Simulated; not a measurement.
Reactions of `BN(CC)[SiH2]Cl`.

Program: an electronic-structure code. Geometries: PBE0-D4/def2-TZVP. ΔE: electronic, gas phase. CCSD(T)/CBS adds triple-zeta CCSD(T) − MP2 to the extrapolated MP2 energy (def2 sets, frozen cores). This one scheme is used for every species. Elements past krypton have def2 core potentials. For Sn outer-core shells are correlated without core-valence functions, which leaves a few kJ/mol of doubt a bond. One conformer a species, not always the lowest.

```csv
reaction,CCSD(T)/CBS(def2) (kcal/mol)
`BN(CC)[SiH2]Cl` + H₂S → `CCS` + `BN[SiH2]Cl`,-3.6
`BN(CC)[SiH2]Cl` + `F[SiH](F)S` → `F[SiH](F)S[SiH2]Cl` + `BNCC`,-3.7
`BN(CC)[SiH2]Cl` + `[NH2][SnH3]` → `CC[NH][SnH3]` + `BN[SiH2]Cl`,?
`BN(CC)[SiH2]Cl` + `N=C=C=O` → `CN=C=C=O` + `BN(C)[SiH2]Cl`,5.0
`BN(CC)[SiH2]Cl` + `CCC(=O)O` → `CCC(=O)OC` + `BN(C)[SiH2]Cl`,12.1
`BN(CC)[SiH2]Cl` + `BC(C)C` → `CC(C)[SiH2]Cl` + `BN(B)CC`,-13.3
`BN(CC)[SiH2]Cl` + `OCO` → `BOCO` + `CCN[SiH2]Cl`,?
`BN(CC)[SiH2]Cl` + H–F → `F[SiH2]Cl` + `BNCC`,-20.9
`BN(CC)[SiH2]Cl` + `SS` → `SS[SiH2]Cl` + `BNCC`,?
`BN(CC)[SiH2]Cl` + `NCS` → `NC(S)[SiH2]Cl` + `BNCC`,12.2
```

**Question.** Fill in the missing values. (An estimate is asked.)

**Answer.** The calculation gave: `BN(CC)[SiH2]Cl` + `[NH2][SnH3]` → `CC[NH][SnH3]` + `BN[SiH2]Cl`: +2.1 kcal/mol; `BN(CC)[SiH2]Cl` + `OCO` → `BOCO` + `CCN[SiH2]Cl`: -0.3 kcal/mol; `BN(CC)[SiH2]Cl` + `SS` → `SS[SiH2]Cl` + `BNCC`: -3.4 kcal/mol.

Largest T1 diagnostic: 0.019, for `N=C=C=O`.

Wall-clock times of runs on species here: PBE0-D4/def2-TZVP vibrational analysis (24 runs), 1.2 s to 5.3 min each. They ran on 2 to 4 threads of various AMD EPYC, Arm Neoverse and Intel Xeon processors (where recorded), plus one NVIDIA H100 GPU for one of the runs. Some shared hosts and GPUs; development build.
